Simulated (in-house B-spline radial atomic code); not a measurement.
**BLYP excitations of the astatine ion At⁷⁺**

Method: BLYP. Computed with a B-spline radial code for spherical atoms: linear response of the closed shell [Xe] 4f14 5d10 with the functional's adiabatic kernel; scalar-relativistic (spin-free one-electron X2C), finite nucleus, no spin-orbit coupling, no double excitations, S, P, D and F terms only; shells from n = 3 respond. Only terms of natural parity with L up to 3 were computed.

Spin-orbit coupling is strong here, so these LS terms don't match observed levels.

Command:
```bash
python run_td.py task.json out
```
Settings (radii: box in bohr, nucleus in fm):
```
Z                        85
electrons                78
configuration            [Xe] 4f14 5d10
hamiltonian              x2c
method                   b88,lyp
box_radius               12.81
rms_radius               5.53912
intervals                69
```

Time taken, with all properties: 9.3 s on 1 thread of Arm Neoverse N1 (shared host).

The lowest states, in the order of their Tamm-Dancoff energies; the method's threshold (minus the highest occupied level) is 122.80 eV. Labels give the largest channel, * marks a mixed state, and oscillator strengths are full-response dipole values. Semilocal kernels can invert the small singlet-triplet splittings of Rydberg terms. Energies in eV:

```csv
state,full response,Tamm-Dancoff,oscillator strength
5d → 6s 3D,27.754,27.777,-
5d → 6s 1D,29.018,29.054,-
5d → 6p 3P,45.77,45.80,-
5d → 6p 3F,45.97,45.99,-
5d → 6p 1F,46.71,46.72,-
5d → 6p 1P,47.94,48.03,1.14
5d → 5f 3P,63.49,63.54,-
5d → 5f 3F,64.32,64.35,-
5d → 5f 1F,?,?,-
5d → 6d 3S,67.37,67.39,-
5d → 6d 3D,67.98,67.99,-
5d → 6d 1D,68.62,68.64,-
5d → 6d 1S,72.94,73.40,-
5d → 7s 3D,73.59,73.59,-
5d → 7s 1D,73.88,73.89,-
5d → 5f 1P,?,?,?
```

Question: Where does 5d → 5f 1P lie?

Answer: At 74.02 eV in full response, 75.07 eV in Tamm-Dancoff, oscillator strength 6.69.

Question: Where does 5d → 5f 1F lie?

Answer: At 66.17 eV in full response, 66.21 eV in Tamm-Dancoff.

Question: How large is the singlet-triplet splitting of 5d → 6s (D terms) in Tamm-Dancoff?

Answer: 1.28 eV, from the unrounded values.

Question: What polarisabilities and dispersion coefficient does the method give?

Answer: Dipole 1.863 bohr³, quadrupole 3.309 bohr⁵, C6 7.62 hartree·bohr⁶ for two such species.
